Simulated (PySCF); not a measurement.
Record of a relaxation.

Compound: C10H13CuF6O2Si (singlet state).
Bonds: Cu1–O2, Cu1–O14, Cu1–C16, Cu1–C17, O2–C3, C3–C4, C3–C8, C4–F5, C4–F6, C4–F7, C8–C9, C9–C10, C9–O14, C10–F11, C10–F12, C10–F13, C16–C17, C17–Si18, Si18–C19, Si18–C20, Si18–C21. Hydrogens: H15 on C8; H22, H23 on C16; H24 on C17; H25, H26, H27 on C19; H28, H29, H30 on C20; H31, H32, H33 on C21.

Computed by this run: PBE0-D3(BJ)/def2-SVP geometry optimisation, gas phase in PySCF 2.14.0; density fitting, grid level 1; the optimiser is geomeTRIC in internal coordinates, started from a GFN2-xTB structure with every atom displaced at random (about 0.03 Å). 3 of its 40 geometries are shown. The frame can shift and turn from step to step; on so coarse a grid that alone can change the energy by a few meV, and forces under 0.02 eV/Å are noise.

Step 0: E = -83423.8847 eV, largest atomic force 5.884 eV/Å
```
atom  x, y, z in Å  |  force x, y, z in eV/Å
Cu1    -0.084   -0.145   -1.140   -0.584   1.313  -0.498
O2      1.384    0.419   -0.109    0.088   0.388   0.033
C3      1.804    1.578   -0.257    4.238   0.436   2.105
C4      3.189    1.924    0.637   -5.828  -0.517   0.621
F5      4.167    2.147   -0.131    2.519   0.478  -1.257
F6      3.386    0.937    1.469    0.881  -0.852   0.329
F7      2.908    3.003    1.397    0.530   0.192  -0.396
C8      1.491    2.642   -1.071   -3.425  -3.587  -0.488
C9      0.349    2.546   -1.863   -1.627  -0.574  -1.946
C10     0.071    3.806   -2.704   -1.038   1.734  -1.234
F11    -0.983    3.674   -3.530    1.038  -0.576   0.310
F12     1.158    4.161   -3.458   -1.051  -0.589   0.924
F13    -0.263    4.886   -1.957    0.823  -0.746   0.152
O14    -0.471    1.582   -2.105    2.038   1.317   1.164
H15     1.977    3.523   -1.022    1.966   3.154   0.253
C16    -1.521   -1.371   -1.567    2.254  -1.963  -4.192
C17    -0.618   -1.904   -0.694   -0.146  -1.516   1.848
Si18   -0.997   -2.090    1.205   -0.410  -0.234  -0.881
C19    -2.052   -3.693    1.402    0.119   1.065  -0.602
C20    -1.988   -0.531    1.771    2.877  -0.083  -2.276
C21     0.651   -2.267    2.053    0.708   0.219   1.304
H22    -2.454   -1.100   -1.283   -3.309   1.492   1.115
H23    -1.443   -1.613   -2.709   -0.136   0.468   1.897
H24     0.153   -2.550   -1.111    0.417  -0.161  -0.056
H25    -2.246   -3.868    2.449   -0.458   0.103   0.811
H26    -3.008   -3.547    0.842    0.432  -0.317   0.346
H27    -1.541   -4.608    1.090    0.157  -0.052  -0.513
H28    -1.368    0.371    1.476   -0.603  -0.702   0.157
H29    -1.997   -0.536    2.813   -0.541   0.030   2.310
H30    -2.941   -0.472    1.298   -1.227   0.102  -0.271
H31     1.186   -3.205    1.829   -0.336  -0.178  -0.104
H32     1.377   -1.487    1.761   -0.303   0.200  -0.031
H33     0.579   -2.220    3.183   -0.064  -0.043  -0.932
```

Step 20: E = -83425.5815 eV, largest atomic force 0.081 eV/Å
```
atom  x, y, z in Å  |  force x, y, z in eV/Å
Cu1    -0.166   -0.141   -1.197   -0.016   0.008   0.069
O2      1.405    0.402   -0.143   -0.018  -0.011  -0.039
C3      1.918    1.542   -0.215   -0.036   0.016   0.002
C4      3.126    1.716    0.716   -0.009   0.017  -0.041
F5      4.063    0.823    0.413    0.029  -0.025   0.007
F6      2.753    1.514    1.979    0.015   0.005   0.013
F7      3.668    2.929    0.631    0.010   0.025   0.064
C8      1.526    2.623   -1.013    0.001   0.004  -0.040
C9      0.432    2.553   -1.889   -0.018  -0.012  -0.024
C10     0.050    3.818   -2.677   -0.040   0.001   0.003
F11    -0.192    3.515   -3.946    0.010   0.030   0.033
F12     1.003    4.749   -2.647   -0.013  -0.009   0.006
F13    -1.057    4.348   -2.155    0.062  -0.022  -0.032
O14    -0.326    1.584   -2.113    0.010   0.013   0.033
H15     2.093    3.549   -0.953   -0.013   0.005  -0.003
C16    -1.591   -1.502   -1.671    0.035   0.042  -0.051
C17    -0.706   -2.020   -0.738    0.018  -0.051  -0.005
Si18   -0.987   -2.041    1.140   -0.055   0.050  -0.032
C19    -1.980   -3.585    1.551    0.019  -0.007   0.006
C20    -1.957   -0.491    1.590    0.048  -0.012   0.007
C21     0.674   -2.062    2.004    0.024   0.007  -0.019
H22    -2.543   -1.048   -1.371   -0.005   0.029   0.019
H23    -1.500   -1.719   -2.742   -0.006  -0.045   0.016
H24     0.110   -2.643   -1.135    0.012  -0.025   0.015
H25    -2.160   -3.656    2.635   -0.005   0.004   0.003
H26    -2.956   -3.583    1.041    0.002   0.005  -0.004
H27    -1.438   -4.493    1.241   -0.009  -0.005  -0.002
H28    -1.337    0.412    1.458   -0.007  -0.011  -0.006
H29    -2.271   -0.524    2.645    0.004   0.001   0.018
H30    -2.866   -0.375    0.981   -0.023  -0.005  -0.003
H31     1.278   -2.921    1.671    0.006  -0.008   0.012
H32     1.238   -1.144    1.778   -0.011  -0.012  -0.012
H33     0.553   -2.140    3.096   -0.018   0.001  -0.012
```

Step 39: E = -83425.5968 eV, largest atomic force under 0.02 eV/Å
```
atom  x, y, z in Å  |  force x, y, z in eV/Å
Cu1    -0.152   -0.199   -1.248    0.006   0.003   0.003
O2      1.501    0.185   -0.253   -0.009   0.001  -0.004
C3      2.053    1.310   -0.250    0.007   0.005   0.008
C4      3.284    1.375    0.665    0.004   0.008  -0.012
F5      4.219    0.535    0.229   -0.001  -0.003   0.001
F6      2.947    1.011    1.901   -0.003  -0.004   0.006
F7      3.818    2.593    0.725   -0.002  -0.004   0.003
C8      1.689    2.460   -0.959   -0.006  -0.002  -0.004
C9      0.586    2.492   -1.825    0.009   0.004  -0.006
C10     0.290    3.806   -2.568    0.001   0.002   0.007
F11     0.414    3.622   -3.880    0.002  -0.002  -0.002
F12     1.112    4.793   -2.212    0.001  -0.001  -0.002
F13    -0.956    4.198   -2.318    0.005   0.000   0.007
O14    -0.221    1.576   -2.094   -0.003  -0.008   0.002
H15     2.285    3.360   -0.836   -0.003   0.004   0.002
C16    -1.716   -1.401   -1.699   -0.002   0.007  -0.001
C17    -0.893   -2.011   -0.766   -0.008  -0.011  -0.003
Si18   -1.136   -1.922    1.115    0.000   0.013  -0.003
C19    -2.348   -3.269    1.619   -0.001  -0.003   0.000
C20    -1.842   -0.227    1.532    0.003  -0.004   0.004
C21     0.524   -2.164    1.948    0.003  -0.004  -0.005
H22    -2.592   -0.813   -1.396    0.002   0.000   0.002
H23    -1.678   -1.664   -2.763   -0.001  -0.001   0.001
H24    -0.175   -2.751   -1.150    0.003   0.001   0.003
H25    -2.514   -3.253    2.708    0.000   0.000   0.000
H26    -3.321   -3.134    1.123    0.000   0.001  -0.001
H27    -1.966   -4.267    1.352   -0.001   0.000  -0.001
H28    -1.137    0.577    1.265    0.000  -0.002   0.001
H29    -2.031   -0.152    2.615   -0.002  -0.001   0.000
H30    -2.796   -0.034    1.017    0.000   0.001  -0.003
H31     0.965   -3.139    1.686    0.000   0.001  -0.001
H32     1.226   -1.375    1.638   -0.001   0.002   0.001
H33     0.418   -2.127    3.043   -0.003  -0.002  -0.001
```

**Question.** Summarise the path.

**Answer.** The energy falls by 1.7121 eV from step 0 to step 39; nine tenths of that is first reached at step 3. It rises by more than 0.2 meV at steps 2, 13, 19 and 34. The largest force goes from 5.884 to under 0.02 eV/Å. Among the bonds C3–C4 changes most, from 1.685 to 1.536 Å; the atoms move by 0.553 Å rms after alignment.

Hardware: 2 threads, Intel Xeon 6975P-C (x86_64), shared host with 192 logical CPUs at a one-minute load of 34.
